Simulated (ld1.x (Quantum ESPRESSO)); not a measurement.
# Transferability test, RRKJ potential for Tc

ld1.x (Quantum ESPRESSO) 7.5 input, shortened:

```
&input
   title='Tc', zed=43., rel=1, dft='REVPBE', iswitch=3,
   config='[Kr] 4d6 4f-2 5s1 5p0'
 /
 &inputp
   pseudotype=2, tm=.false., lloc=0,
   nlcc=.true., new_core_ps=.true.
 /
4
5P  2  1   0.00   0.00  3.95  3.95  0.0
4D  3  2   6.00   0.00  2.00  2.00  0.0
4F  4  3  -2.00   0.25  3.20  3.20  0.0
5S  1  0   1.00   0.00  2.60  2.60  0.0
 &test
   configts(1)='4d6 5s1 5p0'
 /
```

Energies are relative to the spin-unpolarised reference configuration 4d6 5s1 5p0; without spin polarisation the order of configurations can differ from experiment.

```json
{"valence configuration": "4d5 5s2 5p0", "charge": "0", "ΔE all-electron (eV)": "0.974", "error AE − PS (meV)": "-112"}
{"valence configuration": "4d5 5s1 5p0", "charge": "+1", "ΔE all-electron (eV)": "9.035", "error AE − PS (meV)": "-90"}
{"valence configuration": "4d5 5s0 5p0", "charge": "+2", "ΔE all-electron (eV)": "23.737", "error AE − PS (meV)": "-127"}
{"valence configuration": "4d5 5s0 5p2", "charge": "0", "ΔE all-electron (eV)": "8.639", "error AE − PS (meV)": "-178"}
{"valence configuration": "4d4 5s2 5p0", "charge": "+1", "ΔE all-electron (eV)": "12.579", "error AE − PS (meV)": "-476"}
{"valence configuration": "4d5 5s0 5p1", "charge": "+1", "ΔE all-electron (eV)": "13.593", "error AE − PS (meV)": "-148"}
{"valence configuration": "4d3 5s0 5p0", "charge": "+4", "ΔE all-electron (eV)": "94.335", "error AE − PS (meV)": "-1736"}
```

Timing: the run behind this took 1.2 s (wall time) on one thread (processor not recorded).
